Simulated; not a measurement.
Values are calculated unless marked as measured or tabulated.
Species: the gold ion Au2+. Configuration: [Xe] 4f14 5d9.

Code: a radial shooting solver on a logarithmic mesh with Libxc functionals. Model: Dirac Kohn-Sham, BLYP, spin-unpolarised, spherical densities, point nucleus; open shells are shared between the two j in proportion to 2j + 1.

Energy parts (hartree):
part                       energy
total                 -19048.0011
kinetic                21893.3988
electron-nucleus      -47926.8773
Hartree                 7351.3487
exchange-correlation    -365.8713

Orbitals (lengths in bohr, moments of r in powers of bohr):
| orbital | occ. | eigenvalue (hartree) | <r^2> |
|---|---|---|---|
| 1s1/2 | 2 | -2965.155 | 0.0003930 |
| 2s1/2 | 2 | -523.3980 | 0.005935 |
| 2p1/2 | 2 | -501.8844 | 0.004201 |
| 2p3/2 | 4 | -434.3962 | 0.005389 |
| 3s1/2 | 2 | -124.1208 | 0.03855 |
| 3p1/2 | 2 | -114.4628 | 0.03516 |
| 3p3/2 | 4 | -99.57057 | 0.04158 |
| 3d3/2 | 4 | -83.56090 | 0.03189 |
| 3d5/2 | 6 | -80.36070 | 0.03364 |
| 4s1/2 | 2 | -27.55217 | 0.1871 |
| 4p1/2 | 2 | -23.43605 | 0.1909 |
| 4p3/2 | 4 | -19.86329 | 0.2236 |
| 4d3/2 | 4 | -13.13636 | 0.2363 |
| 4d5/2 | 6 | -12.47126 | 0.2479 |
| 5s1/2 | 2 | -4.76600 | 0.9628 |
| 4f5/2 | 6 | -3.84430 | 0.2973 |
| 4f7/2 | 8 | -3.70419 | 0.3059 |
| 5p1/2 | 2 | -3.42915 | 1.132 |
| 5p3/2 | 4 | -2.81745 | 1.364 |
| 5d3/2 | 3.6 | -1.03823 | 2.534 |
| 5d5/2 | 5.4 | -0.97565 | 2.732 |
| 6s1/2 | 0 | -0.84151 | 6.706 |
| 6p1/2 | 0 | -0.58756 | 9.641 |
| 6p3/2 | 0 | -0.53023 | 11.40 |

The highest occupied level is 5d5/2 at -26.549 eV. For comparison, the ionisation energy in NIST's Atomic Spectra Database is 30 eV (theoretical). In exact Kohn-Sham theory the highest level is minus the ionisation energy, but local and semilocal functionals leave it too shallow, through self-interaction and a potential that decays too fast; potentials with the right tail come closer. The density falls to 0.001 e/bohr^3 at r = 3.53 bohr.

Beside tabulated values, note that spin-unpolarised runs miss the spin-polarisation part of the exchange energy of open shells.

Timing: the calculation behind this took 0.27 s on one thread (processor not recorded).
